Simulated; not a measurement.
Reactions of ClH$_{6}$NOSi$_{2}$ (`O[SiH2]N[SiH2]Cl`).

Isolated molecules relaxed with PBE0-D4/def2-TZVP; ΔE leaves out vibrations. CCSD(T)/CBS is the MP2 limit (def2-TZVPP, def2-QZVPP) plus CCSD(T) − MP2 in def2-TZVPP, frozen cores. This one scheme is used for every species, atoms too. No spin–orbit coupling; open shells (•) take unrestricted orbitals. Spin–orbit coupling would lower the free atoms: a little for Cl, O, Si. Each species was taken in one conformer, which may not be the lowest. Close contacts that the SMILES don't draw, and that count in the energies: Cl···B 2.28 Å in `B[SiH2][SiH2]Cl`.

Order these by ΔE at CCSD(T)/CBS, lowest first. (Estimate.)
A. `O[SiH2]N[SiH2]Cl` + `B[SiH2][SiH3]` → `B[SiH2][SiH2]Cl` + `O[SiH2]N[SiH3]`
B. `O[SiH2]N[SiH2]Cl` → Cl• + 6 H• + N• + O• + 2 Si•
C. `O[SiH2]N[SiH2]Cl` + `CBOC` → `CO[SiH2]N[SiH2]O` + `CBCl`
D. `O[SiH2]N[SiH2]Cl` → `[OH]`• + `[SiH2]N[SiH2]Cl`•
E. `O[SiH2]N[SiH2]Cl` + `[NH2][Al]([SiH3])[CH2][SiH3]` → `[NH2][Al]([SiH3])[SiH2]O` + `[SiH3]CN[SiH2]Cl`
F. `O[SiH2]N[SiH2]Cl` + H–F → `F[SiH2]N[SiH2]Cl` + H₂O
G. `O[SiH2]N[SiH2]Cl` + `O[SiH2]N[Si](O)(O)O` → `O[SiH](O)N[SiH2]Cl` + `O[SiH2]N[SiH](O)O`
H. `O[SiH2]N[SiH2]Cl` + SiH₄ → `O[SiH2]N[SiH2][SiH3]` + HCl

F (-10.3 kcal/mol), G (+0.3 kcal/mol), A (+7.3 kcal/mol), C (+12.8 kcal/mol), H (+27.3 kcal/mol), E (+46.3 kcal/mol), D (+134.7 kcal/mol), B (+908.3 kcal/mol).

Largest T1 diagnostic: 0.014, for `B[SiH2][SiH3]`.

Wall-clock times of runs on species here (2 to 13 atoms): CCSD(T)/def2-QZVPP single point (5 runs), 0.75 to 12 s each on 2 threads; PBE0-D4/def2-TZVP vibrational analysis (12 runs), 0.8 s to 4 min each on 2 to 4 threads. They ran on various AMD EPYC, Arm Neoverse and Intel Xeon processors (where recorded). Some hosts were shared with other jobs. The program was a development build.
